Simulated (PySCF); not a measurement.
Telling isomers of C5H14NPSi2 apart by NMR

One conformer, non-relativistic, equivalent nuclei averaged, no solvent model. GIAO PBE0/pcSseg-1 shieldings; GFN2-xTB geometry; PySCF 2.14.

References, each an isolated molecule treated in the same way: $^{1}$H and $^{13}$C against TMS. Splittings of carbon signals by F and P are missing where no couplings were computed. Where no couplings were computed, multiplicities follow the n + 1 count of equivalent neighbours, and m marks all less simple cases (inequivalent or close neighbours, rings, F or P nearby). Shifts are as computed. Against solution values, carbons near 30 ppm lie about +3 ppm off and those near 130 ppm about +5 ppm. Of 1211 compounds with measured shifts, 218 miss one by over three times the rms of a fit or turn the order of signals round; such compounds aren't used in these exercises. OH and NH positions are gas-phase values without hydrogen bonding to other molecules.

(1) Tabulate the signals of `N[Si@]1(P)CCC2(CC2)[SiH2]1`, `C=C(C)[Si@@H](P)/C=C/[SiH2]N` and their relative energies.

(2) What is the quickest way to tell N[Si@]1(P)CCC2(CC2)[SiH2]1 from C=C(C)[Si@@H](P)/C=C/[SiH2]N?

Results:

(1) 
```json
{"SMILES": "N[Si@]1(P)CCC2(CC2)[SiH2]1", "carbon types": "1×C 4×CH2", "δC": "38.9, 28.8, 18.9, 12.3, 10.2", "δH": "3.79 (m, 1H), 3.48 (m, 1H), 1.60 (m, 1H), 1.13 (m, 2H), 1.09 (m, 1H), 1.04 (m, 1H), 0.76 (m, 1H), 0.69 (m, 1H), 0.51 (m, 1H), 0.51 (m, 1H), 0.39 (m, 1H), 0.34 (br s, 2H)", "E rel. (kcal/mol)": "0.0"}
{"SMILES": "C=C(C)[Si@@H](P)/C=C/[SiH2]N", "carbon types": "1×C 2×CH 1×CH2 1×CH3", "δC": "162.0, 161.4, 151.0, 136.4, 27.1", "δH": "7.34 (m, 1H), 7.12 (m, 1H), 6.10 (m, 1H), 5.56 (m, 1H), 5.09 (m, 1H), 5.04 (m, 1H), 4.99 (m, 1H), 2.09 (s, 3H), 1.06 (m, 2H), 0.08 (br s, 2H)", "E rel. (kcal/mol)": "18.8"}
```

Energies are electronic energies at PBE0/pcSseg-1 on these geometries, without zero-point or thermal terms, each for the one conformer computed, which needn't be the lowest.

(2) Both give the same number of carbon signals, but DEPT or the intensities differ. The first has an sp3 CH2 in a ring at 38.9 ppm, the second an alkene CH at 162.0 ppm. In the proton spectra the most deshielded non-exchanging signals are 3.79 (m, 1H) and 7.34 (m, 1H).

Of two timed runs behind this (PBE0/pcSseg-1 NMR shielding; inputs of 23 atoms), the shorter took 58 s of wall time and the longer 60 s, on one thread of Arm Neoverse V1 or Intel Xeon 6975P-C. The hosts were shared with other jobs, which can slow a run.
